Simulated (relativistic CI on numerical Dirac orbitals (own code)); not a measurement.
Radial Dirac CI calculation of Mt I: levels, rates and radial parameters.

Command:

```sh
python run_levels.py task.json out
```

Input:

```
atom Mt  Z=109  charge=0  electrons=109
nucleus A=277  rms_radius_fm=6.0196
hamiltonian dirac-coulomb  breit=on  qed=on  c_scale=1
orbitals kli  potential=per-configuration
slater_scale 0.85
correlation p86
mixing on
configurations
  [Rn] 5f14 6d7 7s2
  [Rn] 5f14 6d8 7s
  [Rn] 5f14 6d9
  [Rn] 5f14 6d7 7s 7p
  [Rn] 5f14 6d6 7s2 7p
  [Rn] 5f14 6d5 7s2 7p2
  [Rn] 5f14 6d7 7s 7d
  [Rn] 5f14 6d7 7p2
  [Rn] 5f14 6d8 7p
  [Rn] 5f14 6d6 7s2 8s
  [Rn] 5f14 6d7 7s 8s
  [Rn] 5f14 6d6 7s2 8p
  [Rn] 5f14 6d8 7d
  [Rn] 5f14 6d6 7s2 7d
  [Rn] 5f14 6d6 7s2 9s
  [Rn] 5f14 6d6 6f 7s2
  [Rn] 5f14 6d6 7s2 9p
  [Rn] 5f14 6d6 7s 7p2
  [Rn] 5f14 6d6 7s2 8d
  [Rn] 5f14 6d7 7s 8p
  [Rn] 5f14 6d6 7s2 10s
  [Rn] 5f14 6d6 7s2 7f
  [Rn] 5f14 6d6 7s2 10p
  [Rn] 5f14 6d6 7s2 8f
  [Rn] 5f14 6d6 7s2 9f
  [Rn] 5f14 6d8 8s
  [Rn] 5f14 6d7 7s 9s
  [Rn] 5f14 6d7 6f 7s
end
```

Hardware: one thread of Neoverse-V1, on a shared host. Rates were computed among at most 200 levels.

Task: How large is the problem, and how long does it take?

Result: 5946 determinants at the lowest M give 5946 levels; 299 SCF iterations in all; about 8.8 s of CPU and 0.29 GiB at the peak.
